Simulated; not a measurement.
The numbers below are computed, except where a source is named.
All-electron atom: Ds I in [Rn] 5f14 6d9 7s1 (a chosen configuration; the ground configuration is not known).

Code: a radial shooting solver on a logarithmic mesh with Libxc functionals. Model: non-relativistic Kohn-Sham, SOGGA, spin-polarised, spherical densities, point nucleus; open shells are filled with parallel spins first (spin-orbit coupling, left out, can overturn this in heavy ions); relativity is left out, which matters for an element this heavy.

Energy parts (Ry):
| part | energy |
|---|---|
| total | -78446.2085 |
| kinetic | 78433.0877 |
| electron-nucleus | -186037.2598 |
| Hartree | 30310.6235 |
| exchange-correlation | -1152.6598 |

Orbitals (lengths in bohr, moments of r in powers of bohr):
| orbital | occ. | eigenvalue (Ry) | <1/r> | <r^2> |
|---|---|---|---|---|
| 1s up | 1 | -10698.19 | 109.4 | 0.0002518 |
| 1s down | 1 | -10698.19 | 109.4 | 0.0002518 |
| 2s up | 1 | -1924.179 | 26.14 | 0.003816 |
| 2s down | 1 | -1924.176 | 26.14 | 0.003816 |
| 2p up | 3 | -1872.765 | 26.20 | 0.002788 |
| 2p down | 3 | -1872.763 | 26.20 | 0.002788 |
| 3s up | 1 | -514.7372 | 10.46 | 0.02238 |
| 3s down | 1 | -514.7358 | 10.46 | 0.02238 |
| 3p up | 3 | -488.5395 | 10.44 | 0.02024 |
| 3p down | 3 | -488.5382 | 10.44 | 0.02024 |
| 3d up | 5 | -439.5076 | 10.41 | 0.01506 |
| 3d down | 5 | -439.5058 | 10.41 | 0.01506 |
| 4s up | 1 | -143.1479 | 4.907 | 0.09461 |
| 4s down | 1 | -143.1459 | 4.907 | 0.09461 |
| 4p up | 3 | -130.2912 | 4.842 | 0.09328 |
| 4p down | 3 | -130.2891 | 4.842 | 0.09328 |
| 4d up | 5 | -106.1075 | 4.718 | 0.08876 |
| 4d down | 5 | -106.1050 | 4.718 | 0.08876 |
| 4f up | 7 | -72.03365 | 4.538 | 0.07595 |
| 4f down | 7 | -72.03137 | 4.538 | 0.07595 |
| 5s up | 1 | -33.92675 | 2.410 | 0.3625 |
| 5s down | 1 | -33.92243 | 2.410 | 0.3625 |
| 5p up | 3 | -28.35521 | 2.328 | 0.3823 |
| 5p down | 3 | -28.35082 | 2.328 | 0.3823 |
| 5d up | 5 | -18.25007 | 2.150 | 0.4333 |
| 5d down | 5 | -18.24518 | 2.150 | 0.4332 |
| 5f up | 7 | -5.43940 | 1.799 | 0.5999 |
| 5f down | 7 | -5.43154 | 1.800 | 0.5989 |
| 6s up | 1 | -5.00362 | 1.069 | 1.654 |
| 6s down | 1 | -4.97229 | 1.071 | 1.649 |
| 6p up | 3 | -3.23420 | 0.9699 | 1.997 |
| 6p down | 3 | -3.19811 | 0.9722 | 1.988 |
| 6d up | 5 | -0.58688 | 0.6993 | 4.053 |
| 6d down | 4 | -0.53455 | 0.7053 | 3.977 |
| 7s up | 1 | -0.29280 | 0.3388 | 15.44 |
| 7s down | 0 | -0.22252 | 0.3345 | 16.01 |

The highest occupied level is 7s up at -3.984 eV. The electron density at the nucleus is 9.66e+05 e/bohr^3. Spin moment in Bohr magnetons: 2.

Run time: the run behind this took 0.38 s of wall time on one thread (processor not recorded).
